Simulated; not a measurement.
The astatine ion At3+, 82 electrons, occupied as [Xe] 4f14 5d9 6s2 6p2 5f1 (not the ground configuration). All-electron calculation, scalar-relativistic Kohn-Sham, PBE, spin-polarised, spherical densities, finite nucleus; open shells are filled with parallel spins first (spin-orbit coupling, left out, can overturn this in heavy ions); Fermi nuclear charge, rms radius 5.5391 fm. Program: a radial shooting solver on a logarithmic mesh with Libxc functionals.

Normalised radial functions P(r) = r R(r), r in bohr:

```
   r/bohr * 5d down, o 5f down (the largest magnitude, 1.08, reaches the edge; | marks zero, & curves that meet)
 0.003178                             &
 0.004307                             &
 0.005837                             &
 0.007911                             &
  0.01072                             &
  0.01453                             &
  0.01969                             o*
   0.0269                             o *
  0.03646                             o  *
  0.04941                             o     *
  0.06697                             |o      *
  0.09076                             |o        *
    0.123                             | o     *
   0.1667                             |*  o
   0.2259                    *        |     o
   0.3087              *              |     o
   0.4183                     *       |   o
   0.5669                            o|        *
   0.7684                      o      |                       *
    1.041                 o           |                          *
    1.411              o              |                  *
    1.913             o               |        *
    2.592               o             |  *
    3.541                   o         *
    4.799                        o    *
    6.505                           o *
    8.815                             &
```

5d down: eigenvalue -74.315 eV, 2 radial nodes at r = 0.174, 0.489 bohr, <r> = 1.09 bohr, 90 % of the charge inside 1.61 bohr. 5f down (empty): eigenvalue -13.838 eV, 1 radial node at r = 0.534 bohr, <r> = 2.46 bohr, 90 % of the charge inside 4.01 bohr.

Timing: the run behind this took 0.28 s on one thread (processor not recorded).
